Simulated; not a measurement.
Program: an electronic-structure code.

input.yaml

```yaml
crystal:
  periodic: [false, false, false]
  atoms:
    - { symbol: C, position_ang: [-1.912413, -2.003005, -0.129504] }
    - { symbol: C, position_ang: [-0.78885, -1.142107, 0.439928] }
    - { symbol: C, position_ang: [-0.526967, 0.124884, -0.381389] }
    - { symbol: Si, position_ang: [0.868814, 1.179121, 0.314156] }
    - { symbol: "N", position_ang: [1.062141, 2.496325, -0.784962] }
    - { symbol: "N", position_ang: [2.418964, 0.437471, 0.462782] }
    - { symbol: H, position_ang: [-2.853564, -1.442756, -0.164278] }
    - { symbol: H, position_ang: [-1.680064, -2.3208, -1.152157] }
    - { symbol: H, position_ang: [-2.079042, -2.902708, 0.472737] }
    - { symbol: H, position_ang: [0.134493, -1.734752, 0.494] }
    - { symbol: H, position_ang: [-1.031049, -0.864583, 1.474788] }
    - { symbol: H, position_ang: [-0.286904, -0.14824, -1.419295] }
    - { symbol: H, position_ang: [-1.448997, 0.724137, -0.43398] }
    - { symbol: H, position_ang: [0.518374, 1.506887, 1.733732] }
    - { symbol: H, position_ang: [0.253475, 2.897321, -1.238588] }
    - { symbol: H, position_ang: [1.756472, 3.204139, -0.588894] }
    - { symbol: H, position_ang: [2.66352, -0.067885, 1.301373] }
    - { symbol: H, position_ang: [2.894097, 0.067648, -0.348548] }
basis:
  gaussian: { orbitals: "6-31G*" }
hamiltonian:
  xc: r2scanh
  dispersion: d4
neb:
  order_check: false
  images: 5
  f_tol: 0.5
  max_iterations: 8
  final_atoms:
    - { symbol: C, position: [-2.15831736, -1.7467488, -0.18054016] }
    - { symbol: C, position: [-1.31394986, -0.57142297, 0.30400282] }
    - { symbol: C, position: [0.10488427, -0.57082256, -0.28038496] }
    - { symbol: Si, position: [1.21577741, 0.79573068, 0.3844346] }
    - { symbol: "N", position: [0.47950339, 2.28214165, -0.09446453] }
    - { symbol: "N", position: [2.84210368, 0.8649904, -0.18611191] }
    - { symbol: H, position: [-2.25222191, -1.73469255, -1.27214102] }
    - { symbol: H, position: [-1.69525476, -2.69909484, 0.10054544] }
    - { symbol: H, position: [-3.16732273, -1.72451545, 0.24518955] }
    - { symbol: H, position: [-1.26016847, -0.59046125, 1.40115856] }
    - { symbol: H, position: [-1.82494806, 0.36541747, 0.04215373] }
    - { symbol: H, position: [0.5852064, -1.53527025, -0.05921352] }
    - { symbol: H, position: [0.05361239, -0.50219333, -1.37657683] }
    - { symbol: H, position: [1.37985986, 0.551509, 1.85403415] }
    - { symbol: H, position: [-0.52713226, 2.3632619, -0.11550706] }
    - { symbol: H, position: [0.90581498, 3.15373456, 0.18968672] }
    - { symbol: H, position: [3.56231175, 0.32109713, 0.26636195] }
    - { symbol: H, position: [3.03274128, 0.98843622, -1.17072655] }
  initial_path: idpp
```

Run as:

```bash
$ dft run input.yaml --threads 2 --pin off --max-ram 3072MiB --backend cpu --events-out ev --progress --plain --runs-dir out
```

Task: What happens when this is run?

Result: The input was rejected before any iteration.

```
Error: 18 input errors — fix all and re-run
  1. invalid value for `neb.final_atoms`: atom 0 takes position alone, and under basis.gaussian position_ang alone
  2. invalid value for `neb.final_atoms`: atom 1 takes position alone, and under basis.gaussian position_ang alone
  3. invalid value for `neb.final_atoms`: atom 2 takes position alone, and under basis.gaussian position_ang alone
  4. invalid value for `neb.final_atoms`: atom 3 takes position alone, and under basis.gaussian position_ang alone
  5. invalid value for `neb.final_atoms`: atom 4 takes position alone, and under basis.gaussian position_ang alone
  6. invalid value for `neb.final_atoms`: atom 5 takes position alone, and under basis.gaussian position_ang alone
  7. invalid value for `neb.final_atoms`: atom 6 takes position alone, and under basis.gaussian position_ang alone
[...]
 16. invalid value for `neb.final_atoms`: atom 15 takes position alone, and under basis.gaussian position_ang alone
 17. invalid value for `neb.final_atoms`: atom 16 takes position alone, and under basis.gaussian position_ang alone
 18. invalid value for `neb.final_atoms`: atom 17 takes position alone, and under basis.gaussian position_ang alone
```

Run time: the r2SCANh-D4/6-31G* path search behind this (18 atoms in its input) lasted 0.02 s of wall time on 2 threads of Arm Neoverse V2. The host was shared with other jobs. The program was a development build.
